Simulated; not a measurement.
Results of a calculation; reference values are marked as such.
Question: Ionisation of Th2+, [Rn] 5f1 6d1, to Th3+, [Rn] 5f1, under several functionals. Dirac Kohn-Sham, spin-unpolarised, spherical densities, finite nucleus; open shells fill j = l - 1/2 first; a radial shooting solver on a logarithmic mesh with Libxc functionals. Known Delta-SCF values: BP86 17.896 eV. What does RPBE give, and what is its highest occupied eigenvalue?

Answer: 17.796 eV by Delta-SCF; the 5f5/2 eigenvalue is -13.679 eV. NIST: 18.32 eV (semi-empirical).

Beside tabulated values, note that spin-unpolarised runs miss the spin-polarisation part of the exchange energy of open shells.

Timing: 20 timed runs behind this needed 0.16 to 0.19 s of wall time each (median 0.17 s), on one thread (processor not recorded).
